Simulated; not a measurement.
`N#C[Si](F)(Cl)Cl` + CH₃OH → `CO[Si](F)(Cl)Cl` + `C#N` at 500 K and 1 bar (ligand exchange at the Si–C bond).

Computed with an electronic-structure code on PBE0-D4/def2-TZVP structures; ΔE is electronic, products minus reactants. CBS: MP2 limit from def2 TZ/QZ plus the TZ coupled-cluster correction, frozen cores. This one scheme is used for every species. One conformer a species, not always the lowest.

| species | CCSD(T)/CBS energy (Eh) | H − E (kJ/mol) | S (J/(mol·K)) |
| --- | --- | --- | --- |
| `N#C[Si](F)(Cl)Cl` | -1401.34551 | 83.2 | 411.4 |
| CH₃OH | -115.61712 | 157.0 | 265.4 |
| `CO[Si](F)(Cl)Cl` | -1423.67729 | 179.6 | 444.8 |
| `C#N` | -93.32098 | 60.1 | 220.8 |

H − E and S are ideal-gas, rigid-rotor, harmonic terms from PBE0-D4/def2-TZVP, for one conformer and one mirror image of each species. 1 Eh = 2625.50 kJ/mol, R = 8.31446 J/(mol·K).

Task: By hand: ΔE, ΔH, ΔS and ΔG.

Result: ΔE = (-1423.67729) + (-93.32098) − (-1401.34551) − (-115.61712) = -0.03564 Eh = -93.6 kJ/mol. Δ(H − E) = 179.6 + 60.1 − 83.2 − 157.0 = -0.5, so ΔH = -94.1 kJ/mol. ΔS = 444.8 + 220.8 − 411.4 − 265.4 = -11.2 J/(mol·K). ΔG = -94.1 − 500 × (-11.2)/1000 = -88.5 kJ/mol.

Task: By hand: the equilibrium constant, and the temperature at which ΔG would vanish if ΔH and ΔS stayed fixed.

Result: log₁₀ K = −ΔG/(RT ln 10) = 9.2. ΔG = 0 at ΔH/ΔS = 8402 K, far beyond where these terms or the molecules hold.

The number of gas molecules stays the same, so ΔS is small and ΔH decides. A doubt of 5 kJ/mol in ΔE shifts log₁₀ K by 0.5 here. Other conformers and mirror images would add mixing entropy, several J/(mol·K) or more a flexible species. Modes under 60 cm⁻¹, often nearly free rotors, make the harmonic entropy too high. These are equilibria of isolated gas molecules and say nothing of rates. Largest T1 diagnostic: 0.014 (customary marks: 0.02 for closed shells, 0.045 for open ones).

Wall times of runs on species here (3 to 9 atoms): PBE0-D4/def2-TZVP relaxation (4 runs), 1.3 to 23 s each; PBE0-D4/def2-TZVP vibrational analysis (4 runs), 3.6 s to 1.7 min each. They ran on 2 to 4 threads (processor not recorded). The program was a development build.
